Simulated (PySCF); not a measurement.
PySCF input for 1-ethynyl-1-methylcyclopropane (C₆H₈), SMILES C#CC1(C)CC1, PBE/def2-TZVP. Geometry: ωB97X-D3(BJ)/def2-SVP.

```python
import numpy as np
from pyscf import gto, scf, dft, lo
from pyscf.data import radii
from pyscf.prop.polarizability import rks as pol

mol = gto.M(
    atom='''
    C     0.16565785    2.42353787    0.00000000
    C     0.03343635    1.22072136   -0.00000000
    C    -0.14867295   -0.22417423   -0.00000000
    C    -1.59668660   -0.68631851   -0.00000000
    C     0.87665008   -1.04830564    0.74990537
    C     0.87665008   -1.04830565   -0.74990537
    H     0.28625043    3.49238771    0.00000000
    H    -2.12455955   -0.31542568    0.89237651
    H    -1.64756565   -1.78615407    0.00000001
    H    -2.12455956   -0.31542567   -0.89237649
    H     0.50767234   -1.93715089    1.27066635
    H     1.67644041   -0.51200586    1.26705293
    H     0.50767233   -1.93715089   -1.27066635
    H     1.67644041   -0.51200586   -1.26705294
    ''',
    basis='def2-TZVP',
    charge=0,
    spin=0,
    symmetry=True,
    max_memory=1600,
    verbose=4,
)
mf = dft.RKS(mol, xc='pbe').density_fit(auxbasis='def2-universal-jkfit')
mf.grids.level = 3
mf.conv_tol = 1e-10
mf.max_cycle = 100
mf.kernel()
mf.analyze()

# [left out here: the lines that compute and print the populations, bond orders and multipoles]
```

Log of the run:

```
PySCF version 2.14.0

[INPUT] verbose = 4
[INPUT] num. atoms = 14
[INPUT] num. electrons = 44
[INPUT] charge = 0
[INPUT] spin (= nelec alpha-beta = 2S) = 0
[INPUT] symmetry True subgroup None
[INPUT] Mole.unit = angstrom
[INPUT] Symbol           X                Y                Z      unit          X                Y                Z       unit  Magmom
[INPUT]  1 C      0.165657850000   2.423537870000   0.000000000000 AA    0.313047966884   4.579822826812   0.000000000000 Bohr   0.0
[INPUT]  2 C      0.033436350000   1.220721360000   0.000000000000 AA    0.063185544105   2.306829044807   0.000000000000 Bohr   0.0
[INPUT]  3 C     -0.148672950000  -0.224174230000   0.000000000000 AA   -0.280951157631  -0.423627898885   0.000000000000 Bohr   0.0
[INPUT]  4 C     -1.596686600000  -0.686318510000   0.000000000000 AA   -3.017300380763  -1.296954018120   0.000000000000 Bohr   0.0
[INPUT]  5 C      0.876650080000  -1.048305640000   0.749905370000 AA    1.656628558278  -1.981010554437   1.417115768641 Bohr   0.0
[INPUT]  6 C      0.876650080000  -1.048305650000  -0.749905370000 AA    1.656628558278  -1.981010573334  -1.417115768641 Bohr   0.0
[INPUT]  7 H      0.286250430000   3.492387710000   0.000000000000 AA    0.540934915739   6.599656292697   0.000000000000 Bohr   0.0
[INPUT]  8 H     -2.124559550000  -0.315425680000   0.892376510000 AA   -4.014835684829  -0.596068147855   1.686347203895 Bohr   0.0
[INPUT]  9 H     -1.647565650000  -1.786154070000   0.000000010000 AA   -3.113447850741  -3.375342008577   0.000000018897 Bohr   0.0
[INPUT] 10 H     -2.124559560000  -0.315425670000  -0.892376490000 AA   -4.014835703726  -0.596068128957  -1.686347166101 Bohr   0.0
[INPUT] 11 H      0.507672340000  -1.937150890000   1.270666350000 AA    0.959361683617  -3.660684644057   2.401211397201 Bohr   0.0
[INPUT] 12 H      1.676440410000  -0.512005860000   1.267052930000 AA    3.168013239054  -0.967550849572   2.394383023028 Bohr   0.0
[INPUT] 13 H      0.507672330000  -1.937150890000  -1.270666350000 AA    0.959361664720  -3.660684644057  -2.401211397201 Bohr   0.0
[INPUT] 14 H      1.676440410000  -0.512005860000  -1.267052940000 AA    3.168013239054  -0.967550849572  -2.394383041925 Bohr   0.0

nuclear repulsion = 210.818418905823
point group symmetry = Cs
symmetry origin: [ 8.58966454e-10 -4.29483030e-10  8.58966413e-10]
symmetry axis x: [ 1.00000000e+00 -3.88313408e-09 -1.93204091e-09]
symmetry axis y: [-3.88313408e-09 -1.00000000e+00 -2.45494646e-10]
symmetry axis z: [ 1.93204091e-09 -2.45494593e-10  1.00000000e+00]
num. orbitals of irrep A' = 143
num. orbitals of irrep A" = 91
number of shells = 98
number of NR pGTOs = 340
number of NR cGTOs = 234
basis = def2-TZVP
ecp = {}


******** <class 'pyscf.df.df_jk.DFSymAdaptedRKS'> ********
method = DFSymAdaptedRKS
initial guess = minao
damping factor = 0
level_shift factor = 0
DIIS = <class 'pyscf.scf.diis.CDIIS'>
diis_start_cycle = 1
diis_space = 8
diis_damp = 0
SCF conv_tol = 1e-10
SCF conv_tol_grad = None
SCF max_cycles = 100
direct_scf = False
XC library pyscf.dft.libxc version 7.1.2
    S. Lehtola, C. Steigemann, M. J. T. Oliveira, and M. A. L. Marques,  SoftwareX 7, 1–5 (2018)
XC functionals = pbe
    J. P. Perdew, K. Burke, and M. Ernzerhof,  Phys. Rev. Lett. 77, 3865 (1996)
    J. P. Perdew, K. Burke, and M. Ernzerhof,  Phys. Rev. Lett. 78, 1396 (1997)
    J. P. Perdew, K. Burke, and M. Ernzerhof,  Phys. Rev. Lett. 77, 3865 (1996)
    J. P. Perdew, K. Burke, and M. Ernzerhof,  Phys. Rev. Lett. 78, 1396 (1997)
radial grids:
    Treutler-Ahlrichs [JCP 102, 346 (1995); DOI:10.1063/1.469408] (M4) radial grids

becke partition: Becke, JCP 88, 2547 (1988); DOI:10.1063/1.454033
pruning grids: <function nwchem_prune>
grids dens level: 3
symmetrized grids: True
atomic radii adjust function: <function treutler_atomic_radii_adjust>
small_rho_cutoff = 0
Freeze 0 electrons in irreps []
    44 free electrons in irreps A' A"
Set gradient conv threshold to 1e-05
Initial guess from minao.
tot grids = 163176
init E= -233.55899403864
HOMO (A") = -0.307122399461083  LUMO (A") = -0.0655610077658295  gap/eV = 6.57322
cycle= 1 E= -233.021924973394  delta_E= 0.537  |g|= 0.594  |ddm|= 3.73
HOMO (A") = -0.130018804136789  LUMO (A') = 0.0492048314942347  gap/eV = 4.87692
cycle= 2 E= -232.930202705677  delta_E= 0.0917  |g|= 0.821  |ddm|= 2.89
HOMO (A") = -0.221018002041244  LUMO (A') = 0.00221597685172992  gap/eV = 6.07451
cycle= 3 E= -233.1119468942  delta_E= -0.182  |g|= 0.147  |ddm|= 2.35
HOMO (A") = -0.220961321595908  LUMO (A') = 0.00215956233250336  gap/eV = 6.07143
cycle= 4 E= -233.113591516293  delta_E= -0.00164  |g|= 0.125  |ddm|= 0.203
HOMO (A") = -0.219782060361908  LUMO (A') = 0.0032428911931809  gap/eV = 6.06882
cycle= 5 E= -233.117436239918  delta_E= -0.00384  |g|= 0.0207  |ddm|= 0.0842
HOMO (A") = -0.219081657464752  LUMO (A') = 0.00442139654623896  gap/eV = 6.08183
cycle= 6 E= -233.117534165722  delta_E= -9.79e-05  |g|= 0.00532  |ddm|= 0.0264
[...]
pop of  2 C 4dxy          0.00029
pop of  2 C 4dyz          0.00015
pop of  2 C 4dz^2         0.00011
pop of  2 C 4dxz          0.00025
pop of  2 C 4dx2-y2       0.00048
pop of  2 C 4f-3          0.00086
pop of  2 C 4f-2          0.00006
pop of  2 C 4f-1          0.00034
pop of  2 C 4f+0          0.00022
pop of  2 C 4f+1          0.00038
pop of  2 C 4f+2          0.00002
pop of  2 C 4f+3          0.00029
pop of  3 C 1s            1.99985
pop of  3 C 2s            1.03671
pop of  3 C 3s            0.00221
pop of  3 C 4s            0.00083
pop of  3 C 5s            0.00003
pop of  3 C 2px           1.02661
pop of  3 C 2py           1.11498
pop of  3 C 2pz           1.13967
pop of  3 C 3px           0.00274
pop of  3 C 3py           0.00237
pop of  3 C 3pz           0.00168
pop of  3 C 4px           0.00056
pop of  3 C 4py           0.00021
pop of  3 C 4pz           0.00023
pop of  3 C 3dxy          0.00046
pop of  3 C 3dyz          0.00053
pop of  3 C 3dz^2         0.00105
pop of  3 C 3dxz          0.00088
pop of  3 C 3dx2-y2       0.00113
pop of  3 C 4dxy          0.00031
pop of  3 C 4dyz          0.00006
pop of  3 C 4dz^2         0.00008
pop of  3 C 4dxz          0.00021
pop of  3 C 4dx2-y2       0.00025
pop of  3 C 4f-3          0.00057
pop of  3 C 4f-2          0.00007
pop of  3 C 4f-1          0.00050
pop of  3 C 4f+0          0.00001
pop of  3 C 4f+1          0.00078
pop of  3 C 4f+2          0.00002
pop of  3 C 4f+3          0.00008
pop of  4 C 1s            1.99985
pop of  4 C 2s            1.00185
pop of  4 C 3s            0.00249
pop of  4 C 4s            0.00093
pop of  4 C 5s            0.00009
pop of  4 C 2px           1.09593
pop of  4 C 2py           1.10487
pop of  4 C 2pz           1.00696
pop of  4 C 3px           0.00244
pop of  4 C 3py           0.00248
pop of  4 C 3pz           0.00400
pop of  4 C 4px           0.00041
pop of  4 C 4py           0.00026
pop of  4 C 4pz           0.00032
pop of  4 C 3dxy          0.00178
pop of  4 C 3dyz          0.00104
pop of  4 C 3dz^2         0.00216
pop of  4 C 3dxz          0.00139
pop of  4 C 3dx2-y2       0.00028
pop of  4 C 4dxy          0.00020
pop of  4 C 4dyz          0.00029
pop of  4 C 4dz^2         0.00019
pop of  4 C 4dxz          0.00025
pop of  4 C 4dx2-y2       0.00021
pop of  4 C 4f-3          0.00029
pop of  4 C 4f-2          0.00070
pop of  4 C 4f-1          0.00016
pop of  4 C 4f+0          0.00043
pop of  4 C 4f+1          0.00022
pop of  4 C 4f+2          0.00030
pop of  4 C 4f+3          0.00013
pop of  5 C 1s            1.99985
pop of  5 C 2s            1.00185
pop of  5 C 3s            0.00249
pop of  5 C 4s            0.00093
pop of  5 C 5s            0.00009
pop of  5 C 2px           1.09593
pop of  5 C 2py           1.10487
pop of  5 C 2pz           1.00696
pop of  5 C 3px           0.00244
pop of  5 C 3py           0.00248
pop of  5 C 3pz           0.00400
pop of  5 C 4px           0.00041
pop of  5 C 4py           0.00026
pop of  5 C 4pz           0.00032
pop of  5 C 3dxy          0.00178
pop of  5 C 3dyz          0.00104
pop of  5 C 3dz^2         0.00216
pop of  5 C 3dxz          0.00139
pop of  5 C 3dx2-y2       0.00028
pop of  5 C 4dxy          0.00020
pop of  5 C 4dyz          0.00029
pop of  5 C 4dz^2         0.00019
pop of  5 C 4dxz          0.00025
pop of  5 C 4dx2-y2       0.00021
pop of  5 C 4f-3          0.00029
pop of  5 C 4f-2          0.00070
pop of  5 C 4f-1          0.00016
pop of  5 C 4f+0          0.00043
pop of  5 C 4f+1          0.00022
pop of  5 C 4f+2          0.00030
pop of  5 C 4f+3          0.00013
pop of  6 H 1s            0.81874
pop of  6 H 2s            0.00625
pop of  6 H 3s            0.00386
pop of  6 H 2px           0.00019
pop of  6 H 2py           0.00103
pop of  6 H 2pz           0.00022
pop of  7 H 1s            0.86991
pop of  7 H 2s            0.00393
pop of  7 H 3s            0.00253
pop of  7 H 2px           0.00019
pop of  7 H 2py           0.00012
pop of  7 H 2pz           0.00038
pop of  8 H 1s            0.87957
pop of  8 H 2s            0.00332
pop of  8 H 3s            0.00229
pop of  8 H 2px           0.00007
pop of  8 H 2py           0.00060
pop of  8 H 2pz           0.00006
pop of  9 H 1s            0.86991
pop of  9 H 2s            0.00393
pop of  9 H 3s            0.00253
pop of  9 H 2px           0.00019
pop of  9 H 2py           0.00012
pop of  9 H 2pz           0.00038
pop of  10 H 1s           0.86908
pop of  10 H 2s           0.00402
pop of  10 H 3s           0.00256
pop of  10 H 2px          0.00022
pop of  10 H 2py          0.00046
pop of  10 H 2pz          0.00032
pop of  11 H 1s           0.85970
pop of  11 H 2s           0.00441
pop of  11 H 3s           0.00272
pop of  11 H 2px          0.00039
pop of  11 H 2py          0.00028
pop of  11 H 2pz          0.00029
pop of  12 H 1s           0.86908
pop of  12 H 2s           0.00402
pop of  12 H 3s           0.00256
pop of  12 H 2px          0.00022
pop of  12 H 2py          0.00046
pop of  12 H 2pz          0.00032
pop of  13 H 1s           0.85970
pop of  13 H 2s           0.00441
pop of  13 H 3s           0.00272
pop of  13 H 2px          0.00039
pop of  13 H 2py          0.00028
pop of  13 H 2pz          0.00029
 [note: PySCF takes these on meta-Lowdin orbitals]
 ** Mulliken atomic charges  **
charge of    0C =     -0.24289
charge of    1C =     -0.03586
charge of    2C =      0.03938
charge of    3C =     -0.33566
charge of    4C =     -0.23289
charge of    5C =     -0.23289
charge of    6H =      0.16972
charge of    7H =      0.12293
charge of    8H =      0.11409
charge of    9H =      0.12293
charge of   10H =      0.12335
charge of   11H =      0.13221
charge of   12H =      0.12335
charge of   13H =      0.13221
Dipole moment(X, Y, Z, Debye): -0.03286, -0.91112,  0.00000
Mulliken charges [-0.1371 -0.0356  0.0072 -0.3579 -0.2262 -0.2262  0.1531  0.1239  0.1121
  0.1239  0.11    0.1215  0.11    0.1215] spin [0. 0. 0. 0. 0. 0. 0. 0. 0. 0. 0. 0. 0. 0.]
lowdin charges [-0.113  -0.0685 -0.2697 -0.2479 -0.1867 -0.1867  0.1273  0.1319  0.1295
  0.1319  0.1358  0.1402  0.1358  0.1402] spin [0. 0. 0. 0. 0. 0. 0. 0. 0. 0. 0. 0. 0. 0.]
meta_lowdin charges [-0.2429 -0.0359  0.0394 -0.3357 -0.2329 -0.2329  0.1697  0.1229  0.1141
  0.1229  0.1234  0.1322  0.1234  0.1322] spin [0. 0. 0. 0. 0. 0. 0. 0. 0. 0. 0. 0. 0. 0.]
IAO charges [-0.2685 -0.0275  0.0186 -0.4186 -0.2878 -0.2878  0.1977  0.1524  0.1417
  0.1524  0.1519  0.1619  0.1519  0.1619] spin [0. 0. 0. 0. 0. 0. 0. 0. 0. 0. 0. 0. 0. 0.]
bond order C1-C2: Mayer 2.561, Wiberg (Lowdin) 2.926
bond order C1-C3: Mayer -0.076, Wiberg (Lowdin) 0.266
bond order C2-C3: Mayer 1.324, Wiberg (Lowdin) 1.201
bond order C2-C4: Mayer -0.055, Wiberg (Lowdin) 0.160
bond order C3-C4: Mayer 1.031, Wiberg (Lowdin) 1.183
bond order C2-C5: Mayer 0.026, Wiberg (Lowdin) 0.152
bond order C3-C5: Mayer 0.866, Wiberg (Lowdin) 1.136
bond order C4-C5: Mayer 0.007, Wiberg (Lowdin) 0.126
bond order C2-C6: Mayer 0.026, Wiberg (Lowdin) 0.152
bond order C3-C6: Mayer 0.866, Wiberg (Lowdin) 1.136
bond order C4-C6: Mayer 0.007, Wiberg (Lowdin) 0.126
bond order C5-C6: Mayer 1.024, Wiberg (Lowdin) 1.278
bond order C1-H7: Mayer 1.006, Wiberg (Lowdin) 0.917
bond order C2-H7: Mayer -0.027, Wiberg (Lowdin) 0.126
bond order C4-H8: Mayer 0.967, Wiberg (Lowdin) 0.895
bond order C4-H9: Mayer 0.947, Wiberg (Lowdin) 0.886
bond order C4-H10: Mayer 0.967, Wiberg (Lowdin) 0.895
bond order C5-H11: Mayer 0.944, Wiberg (Lowdin) 0.862
bond order C5-H12: Mayer 0.956, Wiberg (Lowdin) 0.863
bond order C6-H13: Mayer 0.944, Wiberg (Lowdin) 0.862
bond order C6-H14: Mayer 0.956, Wiberg (Lowdin) 0.863
dipole / D [-0.0329 -0.9111  0.    ] traceless quadrupole (Buckingham) / D A [[-1.4778  1.9104 -0.    ]
 [ 1.9104  4.1522 -0.    ]
 [-0.     -0.     -2.6744]]
ESP charges [-0.5405  0.0909  0.3326 -0.7229 -0.3382 -0.3382  0.3158  0.1952  0.2097
  0.1952  0.1526  0.1477  0.1526  0.1477]
Isotropic polarizability 69.8025080131
Polarizability anisotropy 29.8269189337
```

The run converged.
